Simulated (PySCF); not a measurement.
Al(Cl)2(OH)(NH3) (AlCl₂H₄NO), SMILES N.[OH][Al]([Cl])[Cl] (of its parts, which are bonded in the computed structure), neutral, multiplicity 1. Atoms are numbered in the order given.

```xyz
9

Al    -0.2222    -0.2169     0.0000
Cl     0.0271     0.9082    -1.7959
Cl     0.0271     0.9082     1.7959
O     -1.3360    -1.5236     0.0000
H     -2.2918    -1.4330     0.0000
N      1.4109    -1.3760     0.0000
H      1.0876    -2.3480     0.0000
H      1.9910    -1.2280     0.8294
H      1.9910    -1.2280    -0.8294
```

Geometry: r2SCAN-D4/def2-SVP. The structure was generated by enumeration; whether it is a known compound was not checked. One conformer was computed; it need not be the lowest.

Calculation: PySCF with r2SCAN-D4/def2-SVP.

Frequencies are harmonic and unscaled.

Computed harmonic wavenumbers and intensities:
```
mode  ν (cm⁻¹)  IR (km/mol)    moving atoms (share of kinetic energy)
----  --------  -----------  ----------------------------------------
1          123          0.1                   N 38 %, H 28 %, Cl 25 %
2          129          0.4                                    H 99 %
3          135         11.1           Cl 48 %, N 23 %, O 13 %, H 12 %
4          167          0.1   Cl 40 %, Al 22 %, H 14 %, O 14 %, N 9 %
5          193          9.2           H 40 %, Cl 25 %, O 24 %, Al 9 %
6          235         50.9  O 26 %, Al 25 %, N 18 %, H 15 %, Cl 15 %
7          259        132.0                            H 55 %, O 37 %
8          415         10.7          Cl 60 %, O 12 %, Al 12 %, N 11 %
9          503         27.5                   Al 41 %, N 37 %, H 18 %
10         532         85.6                  Al 44 %, Cl 32 %, H 19 %
11         605        192.8                    H 74 %, O 16 %, Al 8 %
12         658         56.1                            H 73 %, N 17 %
13         682        155.3                   H 61 %, Al 23 %, N 13 %
14         859        124.9                   O 45 %, Al 44 %, H 10 %
15        1209        250.4                            H 82 %, N 18 %
16        1615         23.9                                    H 95 %
17        1618         25.3                                    H 95 %
18        3448         22.8                                    H 98 %
19        3578         75.6                             H 92 %, N 8 %
20        3588         66.4                             H 92 %, N 8 %
21        3948         91.9                                    H 94 %
```
